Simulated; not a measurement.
# One reagent, a row of partners

Four-centre ligand exchange: AlH₃O ([OH][AlH2]) meets different reagents, and the same bond of it breaks. Each row is one chosen step, not always the lowest open to these reactants.

Gas-phase electronic energies, without zero-point energy, by CCSD(T) at an estimated basis limit (MP2 extrapolated from triple and quadruple zeta, plus CCSD(T) − MP2 in triple zeta); the program, def2-TZVPP and QZVPP, frozen cores, on PBE0-D4/def2-TZVP structures. Extrapolation: Hartree–Fock as exp(−7.88 √X), correlation as X^−2.97. All energies, in kcal/mol, count from the separated reactants, without counterpoise correction; the start and end structures are the complexes reached by relaxing down from the saddle, and deeper ones may exist. Brackets give SMILES, or, where every atom is bracketed, only which atoms are joined. Steps whose reference was doubtful or whose search ended elsewhere are left out.

| reactants | products | broken | formed | start structure | saddle | end structure | saddle by PBE0-D4/TZ |
| --- | --- | --- | --- | --- | --- | --- | --- |
| AlH₃O ([OH][AlH2]) + H₂O₂ ([OH][OH]) | AlH₃O₂ ([OH][O][AlH2]) + H₂O, still joined by a dative Al–O bond | Al–O, H–O | Al–O, H–O | -16.74 | -8.73 | -22.37 | -11.47 |
| AlH₃O ([OH][AlH2]) + NH₃ | AlNH₄ ([NH2][AlH2]) + H₂O, still joined by a dative Al–O bond | Al–O, H–N | Al–N, H–O | -27.78 | -4.00 | -7.41 | -7.77 |
| AlH₃O ([OH][AlH2]) + CH₅N ([CH3][NH2]) | CH₆AlN ([CH3][NH][AlH2]) + H₂O, still joined by a dative Al–O bond | Al–O, H–N | Al–N, H–O | -30.75 | ? | -6.13 | -7.49 |
| AlH₃O ([OH][AlH2]) + AsH₃ | AlAsH₄ ([AlH2][AsH2]) + H₂O, still joined by a dative Al–O bond | Al–O, As–H | Al–As, H–O | -9.01 | 18.01 | -2.42 | 12.93 |
| AlH₃O ([OH][AlH2]) + CH₄ | CH₅Al ([CH3][AlH2]) + H₂O, still joined by a dative Al–O bond | Al–O, C–H | Al–C, H–O | -2.05 | 34.03 | 15.94 | 28.93 |

**Question.** Fit a straight line of the saddle against the PBE0-D4 saddle to the 4 complete rows, and use it to predict the missing value.

**Answer.** Means: x̄ = 5.65, ȳ = 9.83. Σ(x − x̄)(y − ȳ) = 1126 and Σ(x − x̄)² = 1068, so the slope is 1.054 (correlation 1.00). For x = -7.49: y = 9.83 + 1.054 × (-7.49 − (5.65)) = -4.02 kcal/mol. The calculation gives -4.20 kcal/mol, so the line misses by 0.18 kcal/mol.

Above its own start structure that saddle lies 26.55 kcal/mol.

**Question.** How do the PBE0-D4 saddles lie against the coupled-cluster estimate?

**Answer.** All lower, by 2.74 to 5.10 kcal/mol.

The T1 diagnostic stays at or below 0.013. The filled d shells of As are correlated in sets not built for that, so values that involve them are less sure.

For scale, one of the runs: CCSD(T)/def2-TZVPP, 247 basis functions, launched by `dft run in.yaml --threads 4 --pin off --events-out ev --progress --plain --max-ram 9574MiB`. Hardware: 4 CPU threads of an Intel Xeon, shared host. Wall time 2.6 min; peak host memory 5.1 GiB.
